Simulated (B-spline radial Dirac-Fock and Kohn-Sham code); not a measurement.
**Scattering functions of Ac⁸⁺**

System: actinium as Ac⁸⁺, [Xe] 4f14 5d10 6s2 6p1.

Level of theory: Dirac-Fock orbitals of the configuration average with a finite nucleus; a radial finite-basis atomic code. f₀ is the Fourier transform of the spherical electron density, S the Waller-Hartree incoherent function, and s = sin θ/λ.

```
s (Å⁻¹)      f₀       S
      0  81.000   0.000
   0.09  79.299   1.683
   0.11  78.498   2.424
   0.13  77.569   3.246
   0.15  76.527   4.122
   0.18  74.787   5.492
   0.21  72.883   6.876
   0.24  70.867   8.236
   0.29  67.384  10.414
   0.34  63.892  12.487
    0.4  59.853  14.888
   0.48  54.889  17.995
   0.56  50.475  20.985
   0.67  45.259  24.868
   0.79  40.524  28.793
   0.93  35.947  32.883
    1.1  31.320  37.029
    1.3  26.761  40.988
   1.53  22.505  44.855
   1.81  18.698  49.004
   2.14  15.821  53.321
   2.53  13.723  57.666
   2.99  11.854  61.670
```

f₀ starts at the number of electrons, 81, and has fallen to half at s ≈ 0.79 Å⁻¹. The sum of ⟨r²⟩ over the electrons is 29.42 bohr².

Values without a named source are computed, but for edge energies of neutral atoms, which are taken from tables.
